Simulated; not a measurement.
Question: Isoelectronic series with 60 electrons, each ion in its NIST ground configuration. Method: scalar-relativistic Kohn-Sham, PBE, spin-polarised, spherical densities, finite nucleus; open shells are filled with parallel spins first (spin-orbit coupling, left out, can overturn this in heavy ions); Fermi nuclear charge, rms radius of each element as measured or else 0.836 A^(1/3) + 0.57 fm; computed with a radial shooting solver on a logarithmic mesh with Libxc functionals. Total energies (hartree) and orbital eigenvalues (hartree) (* marks an orbital that is empty in some or all of the ions):

ion             configuration  E (hartree)   4f down*      4f up   5p down*
Nd               [Xe] 4f4 6s2   -9623.5531   -0.00307   -0.09393   -0.77811
Sm2+                 [Xe] 4f6  -10426.1268   -0.47673   -0.62505   -1.29352
Gd4+                 [Xe] 4f6  -11267.5197   -1.85603   -2.04089   -2.42570
Dy6+    [Kr] 4d10 4f8 5s2 5p4  -12147.1434   -3.14636   -3.36979   -3.57282
Er8+   [Kr] 4d10 4f10 5s2 5p2  -13066.7924   -4.65170   -4.81948   -4.91666
Yb10+      [Kr] 4d10 4f12 5s2  -14027.5664   -6.32664   -6.39792   -6.46156
Hf12+      [Kr] 4d10 4f12 5s2  -15030.1844   -8.70627   -8.78468   -8.30275
W14+       [Kr] 4d10 4f12 5s2  -16074.2374  -11.38655  -11.47184  -10.33696
Os16+      [Kr] 4d10 4f12 5s2  -17160.3812  -14.35445  -14.44644  -12.55945
Pt18+      [Kr] 4d10 4f12 5s2  -18289.4336  -17.60108  -17.69963  -14.96742
Hg20+      [Kr] 4d10 4f13 5s1  -19463.1868  -20.68321  -20.75885  -17.36705
Pb22+      [Kr] 4d10 4f13 5s1  -20681.2499  -24.43034  -24.50976  -20.12584
Rn26+          [Kr] 4d10 4f14  -23258.0319  -32.20554  -32.20554  -26.05840
Ra28+          [Kr] 4d10 4f14  -24617.1443  -36.70744  -36.70744  -29.35741
Th30+          [Kr] 4d10 4f14  -26025.2968  -41.46977  -41.46977  -32.84110
U32+           [Kr] 4d10 4f14  -27483.8772  -46.49106  -46.49106  -36.51022
Pu34+          [Kr] 4d10 4f14  -28994.5480  -51.77013  -51.77013  -40.36571
Cm36+          [Kr] 4d10 4f14  -30559.5294  -57.30600  -57.30600  -44.40864
Cf38+          [Kr] 4d10 4f14  -32179.2954  -63.09802  -63.09802  -48.64031
Fm40+          [Kr] 4d10 4f14  -33856.2070  -69.14553  -69.14553  -53.06208
No42+          [Kr] 4d10 4f14  -35592.7517  -75.44804  -75.44804  -57.67542

Estimate the row of Po24+ ([Kr] 4d10 4f14).

Answer: E (hartree) -21947.0407; 4f down* -27.96588; 4f up -27.96588; 5p down* -22.94350.

Run times: 22 timed runs behind this needed 0.23 to 0.29 s of wall time each (median 0.25 s), on one thread (processor not recorded).
